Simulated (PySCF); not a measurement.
Input for PySCF:
```python
from pyscf import gto, scf, dft

mol = gto.M(
    atom='''
Ge   -0.008000   -0.002800    0.124500
Cl   -0.166900    1.984900   -0.566000
Cl    1.850900   -0.798500   -0.477900
Cl   -1.559900   -1.153600   -0.723900
H    -0.116000   -0.030000    1.643300
''',
    basis='6-31g**',
    charge=0,
    spin=2,
    verbose=4,
)

mf = dft.UKS(mol)
mf.xc = 'camb3lyp'
mf = mf.density_fit(auxbasis='def2-universal-jkfit')
mf.kernel()
```

Problem. What does this run give for the total energy, Mulliken (on the basis functions themselves) charges in atom order, <S^2>, HOMO energy, number of basis functions?

Solution. 
total energy: -3457.8925 Eh
Mulliken (on the basis functions themselves) charges in atom order: Ge1 0.01, Cl2 -0.04, Cl3 -0.04, Cl4 -0.04, H5 0.11
<S^2>: 2.013
HOMO energy: -4.26 eV
number of basis functions: 91

These values belong to a triplet (spin=2), an excited state of trichlorogermane, whose ground state is a closed-shell singlet. The HOMO is that of the spin-up electrons. The state on which the SCF converged isn't shown to be the lowest triplet.
